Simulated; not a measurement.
Excited configurations of Bk: one electron is placed in a higher orbital outside [Rn] 5f9 7s1. The ground configuration is [Rn] 5f9 7s2. All-electron calculation, scalar-relativistic Kohn-Sham, PBE, spin-polarised, spherical densities, finite nucleus; open shells are filled with parallel spins first (spin-orbit coupling, left out, can overturn this in heavy ions); Fermi nuclear charge, rms radius 5.82 fm (estimated from 0.836 A^(1/3) + 0.57 fm). Program: a radial shooting solver on a logarithmic mesh with Libxc functionals. Excitation = E - E(ground); binding = E(ion) - E, where the ion is the core of charge +1; n* = 1/sqrt(2 binding) in atomic units, and the quantum defect is n - n*.

| outer orbital | excitation (eV) | binding (eV) | n* | eigenvalue (eV) | <r> (bohr) |
|---|---|---|---|---|---|
| 6d | 2.230 | 3.909 | 1.866 | -1.180 | 3.846 |
| 6f | 5.159 | 0.980 | 3.726 | -0.471 | 16.27 |
| 7p | 2.538 | 3.601 | 1.944 | -1.893 | 5.684 |
| 7d | 4.616 | 1.523 | 2.989 | -0.789 | 11.68 |
| 7f | 5.443 | 0.696 | 4.423 | -0.404 | 27.45 |

The Delta-SCF ionisation energy is 6.139 eV (NIST Atomic Spectra Database: 6.198 eV, measured). Self-interaction in the functional shifts the binding energies and quantum defects, so they are the method's values and not measured ones. Open shells are spherical and high-spin; term and fine-structure splittings are not resolved. Spin-orbit splitting is averaged out at the scalar-relativistic level.

Timing: 7 timed runs behind this needed 0.33 to 0.63 s of wall time each (median 0.4 s), on one thread (processor not recorded).
